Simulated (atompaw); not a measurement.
# Pseudopotential generation for radon (Rn): PAW (atompaw), PBEsol, scalar-relativistic.

Rn, PAW, made with atompaw 4.2.0.5 (PBEsol, scalar-relativistic). Core [Xe] 4f14 5d10, reference 6s2 6p5.5 (charge +0.5). Waves: 6s (bound); 6s channel at 0.85 Ry; 6p (bound); 6p channel at 4.1 Ry; 6d channel at 0.05 Ry; 6d channel at 2.05 Ry. Local part: bessel scheme, radius 1.30 bohr. Core correction: smooth core density matched at 1.50 bohr. Augmentation charge: sinc compensation charge, radius 1.50 bohr; PAW radius 1.60 bohr; waves and projectors: bloechl.

Is a potential produced?

No. atompaw 4.2.0.5 stopped with "atompaw: terminating projector 1000": the iteration for the Blöchl projector did not settle.

Timing: the atompaw run behind this lasted 7.9 s of wall time on one thread (processor not recorded).
